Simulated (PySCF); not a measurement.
C₄H₅ (SMILES [C]1=CCC1), doublet (typed; the unrestricted solution is spin-contaminated), at a GFN2-xTB geometry; MP2/3-21G in PySCF.

Starting point, a job that works:

Here is a job for PySCF.
```python
from pyscf import gto, scf, mp

mol = gto.M(
    atom='''
C 
C  1 1.320395
C  1 1.502616 2 97.826832
C  2 1.520047 1 90.938275 3 0.000000
H  2 1.070589 1 137.102250 3 180.000000
H  3 1.087141 1 115.243576 2 -114.994536
H  3 1.087141 6 110.128462 1 132.451960
H  4 1.089141 2 114.154792 5 64.587937
H  4 1.089141 8 111.006796 2 130.738712
''',
    basis='3-21g',
    spin=1,
    verbose=5,
)

mf = scf.UHF(mol)
mf.kernel()

pt = mp.MP2(mf)
pt.kernel()
print('E(MP2) = %.10f' % pt.e_tot)
```

It converges to -153.70795 Eh.

Edit:
```diff
-pt = mp.MP2(mf)
+pt = mp.MP2(mf, frozen=8)
 pt.kernel()
```

Question: Predict the outcome of the edited job.

Answer: frozen was given the number of core electrons, but PySCF counts orbitals, so valence orbitals are frozen along with the carbon 1s cores. The run ends without an error, but with the wrong result: -153.54682 Eh against -153.70795 Eh for the correct input (101.1 kcal/mol). Signs: MP2 correlation energy -0.1638 Eh in place of -0.3249 Eh.

Edit:
```diff
     spin=1,
+    max_memory=4,
 )
```

Question: Predict the outcome of the edited job.

Answer: max_memory was typed in GB, but PySCF reads MB. The program accepts it and gives the same energy as the correct input, -153.70795 Eh, so here the slip does no harm.

Edit:
```diff
 mf = scf.UHF(mol)
+mf.max_cycles = 200
+mf.conv_tol = 1e-2
 mf.kernel()
```

Question: What happens when this is run?

Answer: mf.max_cycles is no attribute (max_cycle is), and conv_tol is loose. The run ends without an error, but with the wrong result: -153.71903 Eh against -153.70795 Eh for the correct input (-6.95 kcal/mol). Signs: <S^2> 0.76 in place of 0.99; MP2 correlation energy -0.3431 Eh in place of -0.3249 Eh.

Edit:
```diff
     basis='3-21g',
-    spin=1,
+    spin=3,
 )
```

Question: What happens when this is run?

Answer: The spin was typed as 3, another state of the same parity. The run ends without an error, but with the wrong result: -153.55186 Eh against -153.70795 Eh for the correct input (97.9 kcal/mol). Signs: electrons (alpha, beta) 16, 13 in place of 15, 14; <S^2> 3.77 in place of 0.99; MP2 correlation energy -0.2914 Eh in place of -0.3249 Eh.
